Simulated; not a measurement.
Basis sets compared for trans-PtH2(PMe2H)2 (C4H16P2Pt). Total charge 0; singlet. Geometry PBE0-D4/def2-SVP. The program on 4 threads of Arm Neoverse N1 on a shared host; times are rough, and most runs start from earlier orbitals.

```xyz
23

Pt   -0.0145   -0.0021    0.0345
H     0.7564    1.4460    0.2573
P    -1.8011    1.2318   -0.6125
C    -2.4551    2.3748    0.6569
C    -1.5145    2.3061   -2.0648
H    -2.9927    0.5662   -1.0076
H    -2.7628    1.7962    1.5393
H    -3.3110    2.9545    0.2799
H    -1.6435    3.0530    0.9569
H    -0.6798    2.9821   -1.8306
H    -1.2220    1.6835   -2.9220
H    -2.4113    2.8892   -2.3225
H    -0.7860   -1.4495   -0.1874
P     1.7807   -1.2330    0.6628
C     1.4886   -2.4171    2.0257
C     2.5010   -2.2627   -0.6665
H     2.9410   -0.5651    1.1389
H     1.1509   -1.8672    2.9154
H     2.3962   -2.9895    2.2693
H     0.6829   -3.0991    1.7182
H     1.7176   -2.9377   -1.0397
H     2.8180   -1.6129   -1.4943
H     3.3610   -2.8473   -0.3070
```

In the def2 sets Pt takes a core potential; there is no spin–orbit coupling.

Binding counts from free atoms (Pt triplet, H doublet, P quartet, C triplet) in the same basis, without a counterpoise term.

```tsv
level	functions	energy (Eh)	HOMO (eV)	LUMO (eV)	binding per atom (eV)	wall time
PBE-D4/def2-SVP	204	-963.3476	-4.84	-0.88	3.66	5.5 s
PBE-D4/def2-TZVP	334	-963.7915	-4.83	-1.05	3.67	9 s
r2SCAN-D4/def2-TZVP	334	-964.1926	-5.05	-0.85	3.64	19 s
PBE0-D4/def2-SVP	204	-963.3955	-5.92	-0.19	3.61	9 s
PBE0-D4/def2-TZVP (with forces)	334	-963.8317	-6.07	-0.31	3.63	27 s
```

(1) Estimate the rows for PBE-D4/def2-TZVPD, r2SCAN-D4/def2-TZVPD, PBE0-D4/def2-TZVPD.

Answers

(1) 
```csv
level,functions,energy (Eh),HOMO (eV),LUMO (eV),binding per atom (eV),wall time
PBE-D4/def2-TZVPD,421,-963.7933,-4.86,-1.18,3.68,17 s
r2SCAN-D4/def2-TZVPD,421,-964.1940,-5.06,-0.93,3.65,30 s
PBE0-D4/def2-TZVPD,421,-963.8332,-6.08,-0.50,3.63,28 s
```
